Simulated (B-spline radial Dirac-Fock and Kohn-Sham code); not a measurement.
**Atomic hassium: differential elastic cross section for electrons at 2 keV**

Method: relativistic (Dirac) partial waves in the static field of the Dirac-Fock atom with Furness-McCarthy exchange, without polarisation or absorption potentials. Computed with a radial B-spline solver.

| θ (°) | dσ/dΩ (Å²/sr) | Sherman function |
| --- | --- | --- |
| 0 | 62.5 | 0.000 |
| 1 | 59.2 | 0.000 |
| 2 | 50.6 | 0.000 |
| 3 | 39.7 | 0.000 |
| 5 | 20.6 | 0.000 |
| 7 | 9.94 | 0.000 |
| 10 | 3.69 | -0.002 |
| 15 | 1.11 | -0.011 |
| 20 | 0.503 | -0.013 |
| 25 | 0.288 | 0.007 |
| 30 | 0.187 | 0.045 |
| 40 | 0.0929 | 0.073 |
| 50 | 0.0459 | -0.089 |
| 60 | 0.0290 | -0.243 |
| 70 | 0.0328 | 0.013 |
| 80 | 0.0321 | 0.248 |
| 90 | 0.0147 | 0.464 |
| 100 | 0.00257 | -0.379 |
| 110 | 0.0185 | -0.373 |
| 120 | 0.0442 | -0.137 |
| 130 | 0.0402 | -0.036 |
| 140 | 0.00915 | 0.061 |
| 150 | 0.00799 | -0.282 |
| 160 | 0.0802 | -0.074 |
| 170 | 0.188 | -0.028 |
| 180 | 0.241 | 0.000 |

The total elastic cross section is 2.43 Å², the first transport cross section 0.451 Å² and the second, weighted with (3/2) sin²θ, 0.450 Å². The mean deflection is ⟨1 − cos θ⟩ = 0.186, and 7.6 % of the collisions scatter beyond 90°.

On this grid of angles the cross section has minima near 60°, 100°, 150°.
